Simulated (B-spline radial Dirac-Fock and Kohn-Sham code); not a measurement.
**Kohn-Sham estimates against Dirac-Fock for the levels of Sg⁹⁵⁺**

System: the Sg⁹⁵⁺ ion, 1s2 2s2 2p6 3s1 (predicted ground configuration).

The density-functional columns are spherical, spin-unpolarised Dirac-Kohn-Sham results without Breit or QED terms: −ε is minus the orbital energy of the initial state and ΔSCF the difference of two total energies. The reference in the last column comes from ΔSCF Dirac-Fock with Breit, self-energy and vacuum polarisation, finite nucleus, configuration average. All numbers are from a radial B-spline solver, in eV; a selection of levels is shown. The Kohn-Sham columns are given as differences from the reference. For the 1s level of heavy atoms much of the gap between ΔSCF and the reference is the Breit and QED part, -1196.2 eV here; for other levels the error of the functional can be larger.

| level | LDA −ε − DF | LDA ΔSCF − DF | Dirac-Fock |
| --- | --- | --- | --- |
| L2 | -72.1 | +269.2 | 42306.4 |
| L3 | -165.6 | +86.4 | 34205.7 |
| M1 | -51.7 | +46.0 | 17531.3 |

For the outermost level NIST gives 17500 ± 400 eV (theoretical); the differences from it are LDA −ε -20.38, LDA ΔSCF +77.29, Dirac-Fock +31.32 eV.

Values without a named source are computed, but for edge energies of neutral atoms, which are taken from tables.
